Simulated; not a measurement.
Coupled-cluster diagnostics for Co(C5H4Br)(CO)2 (C7H4BrCoO2).

Geometry of the singlet (r2SCAN-D4/def2-SVP):

```xyz
15

Co   -0.711    0.086   -0.016
C     0.918   -1.066    0.504
Br    0.933   -2.740    1.358
C     0.937   -0.873   -0.918
C     0.985    0.528   -1.120
C     1.041    1.186    0.171
C     1.020    0.198    1.182
H     0.904   -1.658   -1.671
H     0.981    1.033   -2.086
H     1.084    2.263    0.330
H     1.057    0.342    2.261
C    -1.951   -0.934    0.616
O    -2.772   -1.624    1.042
C    -1.836    1.242   -0.623
O    -2.590    2.017   -1.030
```

Correlated methods freeze 23 core orbitals; core or outer-core shells of Co, Br are correlated, in sets that lack core-valence functions.

Geometry of the charge 0 triplet (r2SCAN-D4/def2-SVP):

```xyz
15

Co    0.8749    0.1991    0.2838
C    -0.9196    0.2185   -1.2512
Br   -0.7216    0.3457   -3.1128
C    -0.9239   -0.9964   -0.5084
C    -1.1014   -0.6422    0.8624
C    -1.1045    0.7782    0.9649
C    -0.9664    1.3178   -0.3571
H    -0.8829   -2.0013   -0.9269
H    -1.1944   -1.3445    1.6916
H    -1.2457    1.3563    1.8789
H    -0.9661    2.3702   -0.6403
C     2.1193    0.2264   -1.0707
O     2.9631    0.1416   -1.8437
C     1.7768   -0.6571    1.6189
O     2.2924   -1.3123    2.4105
```

Question: Estimate the CCSD(T) correlation energy, the shares of MP2 and (T), T1 and the reference's ⟨S²⟩ for: charge 0, singlet, own geometry in def2-SVP; charge 0, triplet, own geometry in def2-SVP; and the rough time on 2 threads of AMD EPYC 7R13 on a shared host and a share (18 GiB) of an NVIDIA H100 80GB HBM3.

Answer: 
```csv
state,basis,correlation (eV),MP2 share (%),(T) share (%),T1,⟨S²⟩ (pure),wall time,remarks
"charge 0, singlet, own geometry",def2-SVP,-58.379,98.2,5.0,0.040,0.00 (0.00),11 s,restricted SCF unstable
"charge 0, triplet, own geometry",def2-SVP,-54.924,93.3,4.5,0.049,2.67 (2.00),26 s,"flagged by the program, spin-contaminated"
```
Customary marks for T1 are 0.02 (closed shells), 0.045 (open shells) and about 0.05 (3d metals). T1 exceeds 0.02 in 2 of 2 rows and 0.045 in 1; the higher it lies, the less the single-reference result can be trusted.
